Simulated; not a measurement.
Values are calculated unless marked as measured or tabulated.
Cs5+, configuration [Kr] 4d9.5 5s2 5p2 5d0.5 (fractional occupations, a model configuration). Level of theory: scalar-relativistic Kohn-Sham, AM05, spin-polarised, spherical densities, finite nucleus; open shells are filled with parallel spins first (spin-orbit coupling, left out, can overturn this in heavy ions); Fermi nuclear charge, rms radius 4.8041 fm (a radial shooting solver on a logarithmic mesh with Libxc functionals).

Radial electron density D(r) = 4 pi r^2 rho(r):

r (bohr)  D(r) (e/bohr)  spin D(r)
0.002126          7.904  -0.000103
0.002836          12.39  -0.000148
0.003752          18.70  -0.000187
0.005005          27.61  -0.000173
0.006622          38.60  0.0000269
0.008832          51.37   0.000771
0.01169           62.98    0.00278
0.01559           70.64    0.00774
0.02062           71.17     0.0180
0.02751           65.94     0.0374
0.03639           62.76     0.0657
0.04815           70.28     0.0962
0.06423           86.73      0.113
0.08498           93.15      0.112
0.1133            79.15      0.153
0.15              67.22      0.305
0.2               76.01      0.426
0.2647            74.89      0.208
0.353             44.51    0.00886
0.467             26.81      0.595
0.6229            30.83       1.16
0.8242            24.57      0.711
1.099             11.33      0.779
1.454             5.571       1.74
1.924             3.016       1.70
2.567            0.9122      0.666
3.396            0.1300      0.112
4.53           0.007384    0.00710
5.993         0.0001550   0.000154

D(r) has 4 maxima, at r = 0.0183, 0.0810, 0.231, 0.648 bohr, and minima at 0.0352, 0.151, 0.478 bohr, inside which lie 1.97, 11.14, 28.99 electrons.

The run behind this took 0.25 s of wall time on one thread (processor not recorded).
